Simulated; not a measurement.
Results at the PBE0-D4/def2-TZVP geometry: size of the dipole moment (ωB97M-V/def2-TZVPP) 1.26 D; LUMO energy (PBE/def2-TZVPP) -0.58 eV; HOMO–LUMO gap (B3LYP/def2-TZVPP) 6.81 eV.

Which molecule gave them?
A. `C[Se]B1CO1`
B. `C[Si@H]1C[C@H]1Cl`
C. `C[C@H]1C[Si@H]1Cl`
D. `C[Si]1(Cl)CC1`

C. The others give `C[Si]1(Cl)CC1`: 1.73, -0.20, 7.12; `C[Si@H]1C[C@H]1Cl`: 2.11, -0.74, 6.54; `C[Se]B1CO1`: 2.79, -0.91, 6.63.

B3LYP here is the variant with VWN-RPA as its local correlation; programs differ in this.

Wall times of runs on species here: PBE0-D4/def2-TZVP relaxation (4 runs), 18 s to 1.7 min each. They ran on 4 threads of various Arm Neoverse and Intel Xeon processors. Shared hosts; development build.
